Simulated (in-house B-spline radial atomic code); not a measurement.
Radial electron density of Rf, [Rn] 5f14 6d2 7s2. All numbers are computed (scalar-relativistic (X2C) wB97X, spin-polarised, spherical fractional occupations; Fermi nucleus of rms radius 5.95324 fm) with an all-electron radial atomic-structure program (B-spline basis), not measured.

Caution: exact exchange at fractional occupations of open shells leaves self-interaction of up to several eV.

One-electron X2C: radii and densities carry no picture-change correction, so inner-shell <1/r> comes out high (for 1s by about 2 % at Z = 33, 5 % at 54, 10 % at 75, 30 % at 118) and <r> low.

Columns: r (bohr), 4πr²n(r) (electrons per bohr), bar.

```
0.000192    14.43 ###
0.000243    18.86 ####
0.000307    24.28 #####
0.000389    31.02 ######
0.000491    39.12 ########
0.000621    48.99 ##########
0.000785    60.75 #############
0.000992     74.5 ###############
 0.00125    90.02 ###################
 0.00159    107.9 ######################
   0.002    125.8 ##########################
 0.00253      144 ##############################
  0.0032    159.9 #################################
 0.00405    171.4 ###################################
 0.00512    175.8 ####################################
 0.00647    171.8 ###################################
 0.00818      160 #################################
  0.0103    145.3 ##############################
  0.0131    135.2 ############################
  0.0165    140.1 #############################
  0.0209    163.4 ##################################
  0.0264    195.1 ########################################
  0.0334    213.1 ############################################
  0.0422      201 #########################################
  0.0534    173.1 ####################################
  0.0675    169.1 ###################################
  0.0853    197.3 #########################################
   0.108    206.1 ###########################################
   0.136    166.2 ##################################
   0.172    136.4 ############################
   0.218    154.1 ################################
   0.276    146.6 ##############################
   0.348    92.33 ###################
    0.44    60.05 ############
   0.557    59.58 ############
   0.704    50.67 ##########
    0.89    33.88 #######
    1.12    21.57 ####
    1.42    12.43 ###
     1.8    6.041 #
    2.27    2.893 #
    2.87    1.635 
    3.63   0.9601 
    4.59    0.467 
     5.8   0.1652 
    7.34  0.04068 
    9.28 0.009065 
    11.7 0.001891
```

On this grid the curve has 4 maxima, near 0.00512, 0.0334, 0.108, 0.218 bohr.

The 7s down radial function P(r) = rR(r), positive near the nucleus:

```
r (bohr)          P
0.000192    0.02017
0.000307    0.02611
0.000491    0.03303
0.000785    0.04087
 0.00125     0.0491
   0.002    0.05655
  0.0032    0.06025
 0.00512    0.05512
 0.00818    0.03427
  0.0131  -0.006833
  0.0209   -0.05574
  0.0334   -0.06795
  0.0534   0.008192
  0.0853    0.09724
   0.136  -0.008484
   0.218    -0.1278
   0.348     0.1216
   0.557    0.06616
    0.89     -0.287
    1.42    0.04401
    2.27     0.5584
    3.63     0.5383
     5.8     0.2192
    9.28    0.02004
```

Timing: the run behind this took 5.4 s (wall time) on one thread (processor not recorded).
